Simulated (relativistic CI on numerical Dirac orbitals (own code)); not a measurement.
# Electric-dipole lines of Fl88+

Computed by Dirac-Coulomb-Breit CI, separate exchange-only KLI orbitals for each configuration, model QED, unscaled Slater integrals (own radial code, finite nucleus).

Configurations in the expansion (outside the closed core [Ne]): 3s2.3p6.3d8, 3s2.3p5.3d9, 3s2.3p4.3d10, 3s.3p6.3d9, 3p6.3d10, 3s2.3p6.3d7.4s, 3s.3p5.3d10, 3s2.3p6.3d7.4p, 3s2.3p6.3d7.4d, 3s2.3p4.3d9.4s, 3s2.3p5.3d8.4s, 3s2.3p6.3d7.4f, 3s2.3p6.3d6.4s2, 3s2.3p4.3d9.4p, 3s2.3p6.3d6.4s.4p, 3s2.3p5.3d8.4p, 3s2.3p4.3d9.4d, 3s2.3p6.3d6.4s.4d, 3s2.3p6.3d7.5s, 3s2.3p6.3d6.4p2, 3s2.3p5.3d7.4s2, 3s2.3p5.3d8.4d, 3s.3p5.3d9.4s, 3s2.3p6.3d7.5p, 3s2.3p5.3d8.4f, 3s2.3p6.3d6.4p.4d, 3s2.3p5.3d7.4s.4p, 3s2.3p6.3d7.5d, 3s.3p5.3d9.4p, 3s.3p6.3d8.4s, 3s2.3p6.3d7.5f, 3s2.3p6.3d7.5g, 3s.3p5.3d9.4d, 3s2.3p4.3d8.4s2, 3s.3p6.3d8.4p, 3s2.3p6.3d7.6s. Levels of other configurations are missing.

```csv
λ vac (Å),Lower,Upper,A (s⁻¹),E lower (eV),E upper (eV)
1.9372,3s2.3p6.3d8 3F_4 [1],3s2.3p6.3d7.4f 3G°_5 [337],1.81e+15,0.00,6400.07
1.9404,3s2.3p6.3d8 1D_2 [2],3s2.3p6.3d7.4f 3D°_3 [339],2.02e+15,17.22,6406.86
1.9417,3s2.3p6.3d8 3F_4 [1],3s2.3p6.3d7.4f 3F°_4 [334],8.55e+14,0.00,6385.26
1.9431,3s2.3p6.3d8 3F_4 [1],3s2.3p6.3d7.4f 3G°_5 [332],4.55e+14,0.00,6380.67
1.9456,3s2.3p6.3d8 1D_2 [2],3s2.3p6.3d7.4f 1D°_2 [336],8.39e+14,17.22,6389.91
1.9458,3s2.3p6.3d8 3F_4 [1],3s2.3p6.3d7.4f 3F°_4 [325],8.31e+14,0.00,6371.76
1.9468,3s2.3p6.3d8 1S_0 [3],3s2.3p6.3d7.4f 3D°_1 [344],1.69e+15,56.26,6424.81
1.9490,3s2.3p6.3d8 1D_2 [2],3s2.3p6.3d7.4f 3D°_2 [331],4.74e+14,17.22,6378.70
1.9502,3s2.3p6.3d8 1D_2 [2],3s2.3p6.3d7.4f 3P°_1 [327],1.16e+15,17.22,6374.69
1.9521,3s2.3p6.3d8 3F_4 [1],3s2.3p6.3d7.4f 3D°_3 [312],6.22e+14,0.00,6351.30
2.3032,3s2.3p6.3d8 3F_4 [1],3s2.3p5.3d8.4s 3F°_4 [95],1.94e+14,0.00,5383.02
2.3069,3s2.3p6.3d8 1G_4 [6],3s2.3p5.3d8.4s 1H°_5 [175],2.29e+14,541.33,5915.78
2.3162,3s2.3p6.3d8 3F_4 [1],3s2.3p5.3d8.4s 3G°_5 [89],1.99e+14,0.00,5353.01
3.3098,3s2.3p6.3d8 1G_4 [6],3s2.3p5.3d9 3F°_3 [27],1.95e+14,541.33,4287.29
3.4803,3s2.3p5.3d9 3F°_4 [10],3s.3p6.3d9 3D_3 [38],2.13e+14,1175.51,4737.99
8.8163,3s2.3p6.3d7.4p 3G°_5 [29],3s2.3p6.3d7.4d 3H_6 [152],3.78e+13,4398.99,5805.31
9.2020,3s2.3p6.3d7.4s 3F_4 [21],3s2.3p6.3d7.4p 3D°_3 [125],4.41e+13,4202.50,5549.85
9.2596,3s2.3p6.3d7.4s 5F_5 [20],3s2.3p6.3d7.4p 5G°_6 [120],3.44e+13,4195.31,5534.29
9.2879,3s2.3p6.3d7.4s 3H_6 [39],3s2.3p6.3d7.4p 3I°_7 [220],3.38e+13,4739.59,6074.49
10.149,3s2.3p6.3d8 3F_4 [1],3s2.3p5.3d9 3D°_3 [12],1.41e+13,0.00,1221.60
```

Terms are leading LS components. Brackets give the number of a level in order of energy, since labels repeat. The list gives strong lines, with weight on those to low levels, without lines whose two gauges differ by over a factor of 2.5, among the lowest 400 of 7928 levels, so that lines to higher ones, which can be the strongest, are missing. Levels whose partners in the same complex of configurations lie outside the list can be far off, and so can their lines. Rates are taken at the computed energies, electric ones in the length gauge.

At this charge energies of transitions that change n are usually good to better than 1 %, and those within a shell (Δn = 0) to a few per cent.

LS names give the leading component of a level, which can be under half, so a name can repeat, a term be missing and a line seem to break the LS rules.

Timing: the run behind this took 16 s of wall time on one thread (processor not recorded).
